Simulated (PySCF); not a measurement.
Species: C6H11NO.
Structure used (GFN2-xTB), in Å, numbered top down from 1:
```xyz
19
C6H11NO angstrom
C     -2.2368   -0.1413   -1.3730
C     -1.2606   -0.0041   -0.2413
C     -1.8104    0.7291    0.9453
C     -0.0402   -0.5216   -0.3267
C      1.0445   -0.4869    0.7075
N      2.1547    0.3420    0.2661
C      3.3830   -0.1522    0.0380
O      3.7240   -1.2944    0.2167
H     -1.8193   -0.7259   -2.1880
H     -2.5146    0.8410   -1.7542
H     -3.1470   -0.6275   -1.0241
H     -2.5657    0.1185    1.4397
H     -1.0455    0.9821    1.6721
H     -2.2939    1.6487    0.6187
H      0.2505   -1.0206   -1.2420
H      1.4593   -1.4895    0.8454
H      0.6811   -0.1206    1.6711
H      1.9494    1.3046    0.0516
H      4.0776    0.6279   -0.3303
```

Method used: PBE0/def2-SVPD in PySCF (dipole) on a GFN2-xTB geometry, gas phase.

Take the most abundant isotopes and a rigid rotor. The values belong to one conformer with, in the numbering `[CH3:1][C:2]([CH3:3])=[CH:4][CH2:5][NH:6][CH:7]=[O:8]`, C2–C4–C5–N6 -112°, C4–C5–N6–C7 -116°, C5–N6–C7–O8 -3°.

Give the principal moments of inertia and the rotational constants in cm⁻¹.

Ia = 93.69, Ib = 607.57, Ic = 647.42 u·Å²; 505379 MHz·u·Å²/I gives 5394, 831.8 and 780.6 MHz, that is A = 0.17994, B = 0.02775, C = 0.02604 cm⁻¹.

Classify the top.

A near-prolate asymmetric top; Ray's κ = -0.978.

What does the inertial defect say?

Not planar: Δ = Ic − Ia − Ib = -53.84 u·Å². For a rigid frame Δ = −2 Σ m c², so Σ m c² = 26.92 u·Å² lies off the ab plane: 10.26 from hydrogen and 16.66 from heavier atoms. The atom farthest from that plane is 1.49 Å away.

Give the other two planar moments, Paa and Pbb, and the rms extents of the mass along the axes.

Paa = Σ m a² = (Ib + Ic − Ia)/2 = 580.65 and Pbb = Σ m b² = (Ia + Ic − Ib)/2 = 66.77 u·Å². With the mass M = 113.08 u, the rms extents √(P/M) along a, b and c are 2.27, 0.77, 0.49 Å.

Which lines would a microwave search look for?

The dipole components are |μa| = 3.59 D, |μb| = 1.51 D, |μc| = 2.29 D. The squared components, which scale the intensities, stand as 1.00 : 0.18 : 0.41 (a : b : c). Some lines, for components of 0.1 D or more:

| type | branch | J(Ka,Kc) | MHz | lower level (cm⁻¹) |
| --- | --- | --- | --- | --- |
| a | R | 2(1,1) ← 1(1,0) | 3276 | 0.208 |
| c | Q | 1(1,1) ← 1(0,1) | 4563 | 0.054 |
| b | Q | 3(1,2) ← 3(0,3) | 4744 | 0.323 |
| a | R | 3(1,3) ← 2(1,2) | 4760 | 0.312 |
| a | R | 3(2,2) ← 2(2,1) | 4837 | 0.774 |
| b | Q | 4(1,3) ← 4(0,4) | 4849 | 0.538 |
| b | Q | 5(1,4) ← 5(0,5) | 4984 | 0.806 |
| c | R | 1(1,0) ← 0(0,0) | 6226 | 0.000 |
| a | R | 4(1,4) ← 3(1,3) | 6346 | 0.471 |
| a | R | 5(3,3) ← 4(3,2) | 8063 | 1.915 |
| a | R | 5(2,3) ← 4(2,2) | 8070 | 1.150 |
| b | R | 5(1,5) ← 4(0,4) | 12270 | 0.538 |
| c | Q | 4(2,3) ← 4(1,3) | 13509 | 0.699 |
| b | Q | 3(2,1) ← 3(1,2) | 13613 | 0.481 |
| b | R | 3(2,1) ← 2(1,2) | 18681 | 0.312 |
| b | R | 4(2,3) ← 3(1,2) | 20061 | 0.481 |
| c | Q | 3(3,1) ← 3(2,1) | 22939 | 0.935 |
| b | Q | 4(3,2) ← 4(2,3) | 22942 | 1.150 |
| b | Q | 5(4,2) ← 5(3,3) | 32116 | 2.184 |
| b | R | 4(4,1) ← 3(3,0) | 38567 | 1.700 |
| b | R | 4(4,0) ← 3(3,1) | 38567 | 1.700 |
| c | R | 5(4,1) ← 4(3,1) | 40180 | 1.915 |
| c | Q | 5(5,1) ← 5(4,1) | 41293 | 3.256 |
| b | R | 5(5,1) ← 4(4,0) | 49356 | 2.987 |

Estimate the classical rotational partition function at 50 K, 298.15 K and 500 K.

Point group C1, symmetry number σ = 1; q = (√π/σ)·√((kT/h)³/(ABC)), k/h = 20836.6 MHz/K: 31800 at 50 K, 464000 at 298.15 K, 1010000 at 500 K.

GFN2-xTB frequencies: not computed here. These are rigid-rotor constants of the computed structure; measured ground-state constants (B0) also hold zero-point vibration. A rigid rotor knows nothing of internal rotation, which can split or shift real lines. Quadrupole hyperfine structure (14N) is left out.

On one thread of an Arm Neoverse N1, shared host with 64 logical CPUs at a one-minute load of 57, this took 1.8 min (with the writing of density and orbital grids) and 1.0 GiB of memory at its peak. This is the PBE0/def2-SVPD job that gave the dipole, with the excitations it also computed.
